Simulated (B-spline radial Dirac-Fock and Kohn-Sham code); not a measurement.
## The Na-like isoelectronic sequence (11 electrons), Z = 101 to 110

Level of theory: Dirac-Fock (average of configuration) total-energy differences with a finite nucleus, the Breit interaction including its frequency dependence, and self-energy and vacuum-polarisation corrections; a radial atomic solver. Binding energies in eV, tabulated ground configurations ([Ne] 3s1 throughout). Electron correlation is not included.

```
  ion    2p1/2    2p3/2  outermost level  NIST ionisation energy
Md⁹⁰⁺  37019.2  30751.9     15436.3 (3s)             15400 ± 300
No⁹¹⁺  38025.9  31426.8     15838.0 (3s)             15800 ± 300
Lr⁹²⁺  39056.8  32109.6     16247.9 (3s)             16200 ± 400
Rf⁹³⁺        ?        ?                ?                       ?
Db⁹⁴⁺  41196.2  33499.0     17094.4 (3s)             17100 ± 400
Sg⁹⁵⁺  42306.4  34205.7     17531.3 (3s)             17500 ± 400
Bh⁹⁶⁺  43445.3  34920.4     17977.7 (3s)             18000 ± 400
Hs⁹⁷⁺  44614.0  35643.0     18434.0 (3s)             18400 ± 400
Mt⁹⁸⁺  45813.5  36373.8     18899.7 (3s)             18900 ± 500
Ds⁹⁹⁺  47045.4  37112.6     19376.0 (3s)             19400 ± 500
```

Question: Fill in the row of Rf⁹³⁺.

Answer: 2p1/2 40113.3, 2p3/2 32800.4, outermost 16666.7 (3s), NIST 16700 ± 400 eV.

NIST's values are for the lowest levels; a dash marks a value that is missing or belongs to another shell. Their kind here: theoretical. 

Values without a named source are computed, but for edge energies of neutral atoms, which are taken from tables.
